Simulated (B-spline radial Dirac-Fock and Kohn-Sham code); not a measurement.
## Characteristic X-ray lines: Cm⁵⁹⁺

System: curium as Cm⁵⁹⁺, configuration [Kr] 4d1.

Calculated with a radial atomic solver, using Dirac-Fock (average of configuration) total-energy differences with a finite nucleus, the Breit interaction including its frequency dependence, and self-energy and vacuum-polarisation corrections. A line energy is the difference of two single-hole energies; the list is a selection of electric-dipole transitions between resolved j subshells. Electron correlation is not included.

```
 line  energy (eV)  wavelength (Å)
 K-N3     127697.1        0.097092
 K-N2     127315.4        0.097383
 K-M3     123572.6         0.10033
 K-M2     122431.0         0.10127
 K-L3     109278.9         0.11346
 K-L2     104587.7         0.11855
L1-N3      23981.5         0.51700
L1-N2      23599.9         0.52536
L2-N1      22543.8         0.54997
L1-M3      19857.1         0.62438
L2-M4      19567.1         0.63364
L1-M2      18715.5         0.66247
L3-N1      17852.6         0.69449
L2-M1      17459.0         0.71014
L3-M5      15101.1         0.82103
L3-M4      14875.9         0.83346
L3-M1      12767.8         0.97107
M5-N3       3317.0          3.7378
M4-N2       3160.6          3.9228
```
